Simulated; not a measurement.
Problem. The table gives one normalised radial function P(r) = r R(r) of Pa37+ in [Kr] 4d10 4f8 (r in bohr). Method: scalar-relativistic Kohn-Sham, r2SCAN, spin-polarised, spherical densities, finite nucleus; open shells are filled with parallel spins first (spin-orbit coupling, left out, can overturn this in heavy ions); meta-GGA in the generalised Kohn-Sham scheme; Fermi nuclear charge, rms radius 5.6995 fm; computed with a radial shooting solver on a logarithmic mesh with Libxc functionals.

| r | P |
|---|---|
| 0.002081 | 0.0351 |
| 0.002645 | 0.0513 |
| 0.003362 | 0.0747 |
| 0.004274 | 0.1080 |
| 0.005477 | 0.1566 |
| 0.006963 | 0.2216 |
| 0.008852 | 0.3083 |
| 0.01125 | 0.4187 |
| 0.01431 | 0.5502 |
| 0.01819 | 0.6911 |
| 0.02312 | 0.8139 |
| 0.02963 | 0.8713 |
| 0.03766 | 0.7916 |
| 0.04788 | 0.5132 |
| 0.06086 | 0.0169 |
| 0.07737 | -0.6077 |
| 0.09836 | -1.1196 |
| 0.126 | -1.1736 |
| 0.1602 | -0.5406 |
| 0.2037 | 0.6011 |
| 0.259 | 1.6670 |
| 0.3292 | 2.0393 |
| 0.4185 | 1.6121 |
| 0.5363 | 0.8301 |
| 0.6817 | 0.2773 |
| 0.8667 | 0.0542 |
| 1.102 | 0.0055 |

Which n and l does it have? It may be an empty orbital.

Solution. n = 4, l = 1: the number of nodes gives n - l - 1 = 2, the rise at small r (about r^(l+1), flatter next to the nucleus through relativity) gives l, and the extent must fit the shell. The curve is that of 4p down; the table hardly tells the two spins apart. 4p down: eigenvalue -2254.7 eV, 2 radial nodes at r = 0.0613, 0.181 bohr, <r> = 0.336 bohr, 90 % of the charge inside 0.482 bohr.

Time and hardware: the calculation behind this took 0.19 s on one thread (processor not recorded).
